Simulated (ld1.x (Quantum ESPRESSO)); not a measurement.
Logarithmic derivatives: Ce, ultrasoft

| Quantity | Value |
| --- | --- |
| Element | cerium (Ce) |
| Generator | ld1.x (Quantum ESPRESSO) 7.5 |
| Type | ultrasoft |
| Functional | revPBE |
| Relativity | scalar-relativistic |
| Frozen core | [Kr] 4d10 5s2 |
| Valence charge | 10 |
| Reference configuration | 4f1 5p6 5d1 6s0 6p0 (charge +2) |
| Partial waves | 6s (bound, empty): rcut 2.75, rcutus 3.70 bohr; 6s channel at 0.25 Ry: rcut 2.75, rcutus 3.70 bohr; 5p (bound): rcut 2.20, rcutus 2.90 bohr; 6p (bound, empty): rcut 2.20, rcutus 2.90 bohr; 5d (bound): rcut 2.90, rcutus 4.00 bohr; 5d channel at -0.4 Ry: rcut 2.90, rcutus 4.00 bohr; 4f (bound): rcut 0.85, rcutus 0.95 bohr; 4f channel at 0.85 Ry: rcut 0.85, rcutus 0.95 bohr |
| Local potential | all-electron potential smoothed inside 3.85 bohr (lloc = -2) |
| Core correction | none |
| Augmentation charge | built from norm-conserving waves at rcut, not smoothed further |

The phase is arctan(r·u′/u) with u = r·R(r), unwrapped; energies in Ry, scanned from -5 to 5 Ry. A pole is an energy at which the radial function vanishes at the test radius. The pseudo phase is shifted by a multiple of π to meet the all-electron one at the reference energy, and phase errors are pseudo minus all-electron; the curves can meet again beyond the range given. Levels narrower than the energy grid can be missing from the lists of poles. n/a: not evaluated, since a narrow level or a reset projector energy made the automatic matching unsafe.

| channel | radius (bohr) | reference energy (Ry) | poles, all-electron | poles, pseudo | unbroken range about the reference energy with phases within 0.05 rad | phase error 1 Ry above the reference energy (rad) |
| --- | --- | --- | --- | --- | --- | --- |
| s | 4.35 | -1.00 | -3.90, -0.47, 2.79 | -0.47, 2.81 | n/a | n/a |
| p | 4.35 | -0.74 | -2.62, 0.15, 3.59 | -2.62, 0.02, 1.31 | not even at the reference energy | -1.497 |
| d | 4.35 | -1.09 | -0.98, 1.33 | -0.96, -0.31, 4.92 | -1.1 to -0.8 | -2.514 |
| f | 4.35 | -1.33 | 0.62, 3.17 | 0.62, 3.47 | n/a | n/a |

A Bessel basis up to 400 Ry misses an occupied level by 0.21 Ry, so cutoffs and ghosts were not judged.

Phases in the f channel:

```
E (Ry)  all-electron  pseudo
 -5.00         1.463   1.463
 -4.74         1.460   1.460
 -4.48         1.456   1.456
 -4.22         1.452   1.452
 -3.96         1.448   1.448
 -3.70         1.443   1.443
 -3.44         1.438   1.438
 -3.18         1.432   1.432
 -2.92         1.424   1.425
 -2.66         1.416   1.416
 -2.40         1.406   1.406
 -2.14         1.394   1.394
 -1.88         1.378   1.378
 -1.62         1.356   1.356
 -1.36         1.270   1.271
 -1.10        -1.837  -1.836
 -0.84        -1.904  -1.902
 -0.58        -2.034  -2.028
 -0.32        -2.425  -2.402
 -0.06        -3.811  -3.771
  0.20        -4.463  -4.456
  0.46        -4.649  -4.647
  0.72        -4.748  -4.748
  0.98        -4.832  -4.832
  1.24        -4.945  -4.941
  1.50        -5.213  -5.180
  1.76        -6.523  -6.237
  2.02        -7.473  -7.380
  2.28        -7.671  -7.627
  2.54        -7.755  -7.723
  2.80        -7.804  -7.776
  3.06        -7.840  -7.812
  3.32        -7.871  -7.840
  3.58        -7.900  -7.864
  3.84        -7.934  -7.886
  4.10        -7.978  -7.909
  4.36        -8.051  -7.935
  4.62        -8.220  -7.967
  4.88        -9.026  -8.012
```

The run behind this took 2.6 s (wall time) on one thread (processor not recorded).
